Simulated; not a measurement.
Ac12+, 77 electrons, occupied as [Xe] 4f14 5d9 (the NIST ground configuration). Calculated with a radial shooting solver on a logarithmic mesh with Libxc functionals: scalar-relativistic Kohn-Sham, PBEsol, spin-polarised, spherical densities, finite nucleus; open shells are filled with parallel spins first (spin-orbit coupling, left out, can overturn this in heavy ions); Fermi nuclear charge, rms radius 5.6697 fm.

Radial electron density D(r) = 4 pi r^2 rho(r):

r (bohr)  D(r) (e/bohr)   spin D(r)
0.001921          42.46  -0.0000993
0.002501          57.13   -0.000131
0.003283          75.02   -0.000167
0.004309          94.27   -0.000202
0.005656          112.0   -0.000229
0.007423          124.1   -0.000238
0.009744          127.0   -0.000211
0.01279           120.6  -0.0000740
0.01679           112.7    0.000527
0.02204           116.6     0.00294
0.02892           139.6      0.0112
0.03796           167.2      0.0346
0.04943           170.2      0.0842
0.06489           146.3       0.164
0.08517           138.5       0.224
0.1118            161.3       0.168
0.1467            152.4      0.0184
0.1926            106.8      0.0647
0.2528            105.0       0.383
0.3318            114.3       0.360
0.4356            73.44    -0.00254
0.5717            39.58       0.441
0.7444            32.66        1.38
0.9771            20.47        1.34
1.283             6.393       0.527
1.684            0.8678      0.0806
2.21            0.04185     0.00403
2.9           0.0005042   0.0000468

D(r) has 4 maxima, at r = 0.00914, 0.0446, 0.124, 0.309 bohr, and minima at 0.0182, 0.0786, 0.221 bohr, inside which lie 1.85, 10.90, 30.15 electrons.

The calculation behind this took 0.26 s of wall time on one thread (processor not recorded).
